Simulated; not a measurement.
A set of 12 reactions (group exchange), with CCSD(T)/CBS values in kJ/mol:

```json
{"reaction": "`CO[SiH](O)C=O` + `CO[SiH](C)Cl` → `CO[Si@H](O)C[Si@@H](Cl)OC` + `C=O`", "ΔE": "-30.1"}
{"reaction": "`F[SiH](Cl)C(F)(F)F` + `O[SiH2]F` → `O[SiH2][SiH](F)Cl` + `FC(F)(F)F`", "ΔE": "165.5"}
{"reaction": "`[SiH3][SiH2][CH2][GaH2]` + `CBBC` → `CBB(C)[SiH3]` + `[SiH3][CH2][GaH2]`", "ΔE": "9.1"}
{"reaction": "`C=CC(=C)C` + `CCCO` → `CC(C)CO` + `C=CC=C`", "ΔE": "6.2"}
{"reaction": "`F[SiH2]C#[C][GeH3]` + `[SiH3][SiH2][SiH3]` → `[SiH3][SiH2][SiH2][GeH3]` + `C#C[SiH2]F`", "ΔE": "-7.0"}
{"reaction": "`[SiH3][SiH2][SiH2][SiH2][GeH3]` + `C=[C](C)[AlH2]` → `C/[C]([AlH2])=C\\[SiH3]` + `[SiH3][SiH2][SiH2][GeH3]`", "ΔE": "16.7"}
{"reaction": "`OC(S)(S)[SeH]` + `O[SiH2]C=S` → `S=C[SiH2][SeH]` + `OC(O)(S)S`", "ΔE": "35.8"}
{"reaction": "`[SiH3]P` + `N#C[SiH3]` → `N#C[SiH2]P` + SiH₄", "ΔE": "-1.6"}
{"reaction": "`B[CH2][AlH][GeH3]` + `C=C=CC` → `BC(C)=C=C` + `[CH3][AlH][GeH3]`", "ΔE": "6.0"}
{"reaction": "`C=CC#C[SeH]` + `C=N` → `N=C[SeH]` + `C#CC=C`", "ΔE": "-14.5"}
{"reaction": "`C=C[Si](C)(N)O` + CH₄ → `C[Si](C)(N)O` + `C=C`", "ΔE": "6.0"}
{"reaction": "`BOCCC` + `CCCBN` → `BCBN` + `CCCOCC`", "ΔE": "153.8"}
```

Gas-phase electronic energies from the program, PBE0-D4/def2-TZVP geometries. CBS: MP2 limit from def2 TZ/QZ plus the TZ coupled-cluster correction, frozen cores. This one scheme is used for every species. DFT in def2-TZVPP. B3LYP here is the variant with VWN-RPA as its local correlation; programs differ in this. For Ga, Ge, Se outer-core shells are correlated without core-valence functions, which leaves a few kJ/mol of doubt a bond. Scalar relativity is left out up to krypton. One conformer a species, not always the lowest.

(1) Give the mean, mean absolute and largest difference (level minus CCSD(T)/CBS, kJ/mol) for: r2SCAN-D4, PBE0-D4, B3LYP-D4, ωB97M-V, B2PLYP, r2SCAN, B3LYP, MP2/def2-TZVPP, CCSD/def2-TZVPP, CCSD(T)/def2-TZVPP, HF/def2-QZVPP, SCS-MP2/def2-QZVPP, HF/CBS(def2), CCSD/CBS(def2). (An estimate is asked.)

The largest T1 diagnostic in the set is 0.015, for `C=O` (customary mark 0.02).

CCSD(T)/CBS is a level of theory with its own doubt, and the functionals carry their triple-zeta basis error, so these figures describe this set and don't rank the functionals.

Answers

(1) The calculation gave: 
```csv
level,mean,mean absolute,largest
r2SCAN-D4,-2.8,4.0,-13.8
PBE0-D4,-3.6,5.7,-27.4
B3LYP-D4,-1.0,2.2,-5.4
ωB97M-V,-1.9,2.1,-7.1
B2PLYP,0.4,2.4,7.0
r2SCAN,-2.6,3.9,-13.6
B3LYP,-0.4,4.0,12.2
MP2/def2-TZVPP,1.0,3.8,8.7
CCSD/def2-TZVPP,-0.5,2.3,-6.7
CCSD(T)/def2-TZVPP,-0.5,2.1,-7.3
HF/def2-QZVPP,-0.9,7.6,19.1
SCS-MP2/def2-QZVPP,1.8,3.8,10.7
HF/CBS(def2),-0.8,7.6,19.1
CCSD/CBS(def2),0.0,0.9,-2.8
```

Wall-clock times of runs on species here (4 to 20 atoms): PBE0-D4/def2-TZVPP single point (47 runs), 0.25 to 20 s each on 2 to 8 threads, plus one NVIDIA H100 GPU for 5 of the runs; B97M-V/def2-TZVPP single point (32 runs), 1 to 26 s each on 2 to 8 threads, plus one NVIDIA H100 GPU for 2 of the runs; MP2/def2-QZVPP single point (39 runs), 3.5 to 85 s each on 2 to 8 threads, plus one NVIDIA H100 GPU for 6 of the runs; PBE0-D4/def2-TZVP vibrational analysis (30 runs), 1.7 s to 9 min each on 2 to 8 threads. They ran on various AMD EPYC, Arm Neoverse and Intel Xeon processors (where recorded). Some hosts and some GPUs were shared, and the program was a development build.
